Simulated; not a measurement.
Polarisability of the lead ion Pb2+, [Hg], at imaginary frequency. Calculated with a radial shooting solver on a logarithmic mesh with Libxc functionals: non-relativistic Kohn-Sham, LDA (Slater exchange, VWN5 correlation), spin-polarised, spherical densities, point nucleus; relativity is left out, which matters for an element this heavy. Response by self-consistent Sternheimer equations with the Hartree and adiabatic LDA kernel.

w (hartree)  alpha1(iw) (bohr^3)  alpha2(iw) (bohr^5)
0.00266                    19.25                82.37
0.0143                     19.22                82.33
0.0360                     19.06                82.10
0.0697                     18.57                81.33
0.118                      17.43                79.46
0.186                      15.42                75.54
0.280                      12.63                68.43
0.413                      9.618                57.43
0.605                      6.989                43.42
0.892                      4.942                29.15
1.35                       3.357                17.44
2.12                       2.071                9.322
3.59                       1.060                4.266
6.94                      0.4044                1.449
17.5                     0.09948               0.2695

Static values: alpha1 = 19.25 bohr^3 (2.853 angstrom^3; uncoupled 38.84), alpha2 = 82.38 bohr^5, alpha3 = 690.4 bohr^7. C6 = 129.3, C8 = 3265, triple-dipole C9 = 1651 atomic units. One-pole (London) frequency 4 C6 / (3 alpha1^2) = 0.465 hartree, against 0.897 for minus the highest occupied eigenvalue. The dipole shielding factor is 0.975, as the force sum rule N/Z = 0.976 demands.

Timing: the calculation behind this took 2 s of wall time on one thread (processor not recorded).
